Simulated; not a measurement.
Coulomb parameter of the 5f shell of the plutonium ion Pu2+ in the model configuration [Rn] 5f5 6d1, as a second difference U = [E(n + 0.5) + E(n - 0.5) - 2 E(n)] / (0.5)^2 with all orbitals relaxed. "Bare": the charge of the atom changes with n. "Screened": the 6d shell takes up the change at fixed total charge, which measures U(5f,5f) + U(6d,6d) - 2 U(5f,6d). All-electron calculation, Dirac Kohn-Sham, PBE, spin-unpolarised, spherical densities, point nucleus; open shells are shared between the two j in proportion to 2j + 1. Program: a radial shooting solver on a logarithmic mesh with Libxc functionals. Estimate both.

Answer. U(bare) = 12.606 eV, U(screened by 6d) = 2.258 eV.

Timing: 5 timed runs behind this took 0.31 to 0.33 s of wall time each (median 0.32 s), on one thread (processor not recorded).
